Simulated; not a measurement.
O2+, configuration [He] 2s2 2p(up 1.75, down 0.25) (fractional occupations, a model configuration).

Method: scalar-relativistic Kohn-Sham, PBEsol, spin-polarised, spherical densities, finite nucleus; Fermi nuclear charge, rms radius 2.6991 fm; computed with a radial shooting solver on a logarithmic mesh with Libxc functionals.

Energy parts (eV):
part                     energy
total                 -1985.544
kinetic                1983.665
electron-nucleus      -4504.526
Hartree                 728.064
exchange-correlation   -192.747

Orbitals (lengths in bohr, moments of r in powers of bohr; r(max) is where P^2 peaks):
| orbital | occ. | eigenvalue (eV) | <r> | r(max) | <r^4> | <r^2> |
|---|---|---|---|---|---|---|
| 1s up | 1 | -556.0829 | 0.2000 | 0.1295 | 0.007650 | 0.05404 |
| 1s down | 1 | -554.7044 | 0.1995 | 0.1293 | 0.007548 | 0.05372 |
| 2s up | 1 | -59.5509 | 1.023 | 0.8299 | 2.789 | 1.244 |
| 2s down | 1 | -56.0547 | 1.041 | 0.8386 | 3.038 | 1.291 |
| 2p up | 1.75 | -44.6099 | 0.9905 | 0.7372 | 3.159 | 1.221 |
| 2p down | 0.25 | -40.9526 | 1.021 | 0.7525 | 3.665 | 1.305 |

The highest occupied level is 2p down at -40.953 eV. The electron density at the nucleus is 323.7 e/bohr^3 (large components only). Summed over all electrons, <r^2> = 5.106 bohr^2, which gives a Langevin (diamagnetic) susceptibility term of -4.04 x 10^-6 cm^3/mol. The density falls to 0.001 e/bohr^3 at r = 2.57 bohr. Spin moment in Bohr magnetons: 1.5.

Timing: the run behind this needed 0.08 s (wall time) on one thread (processor not recorded).
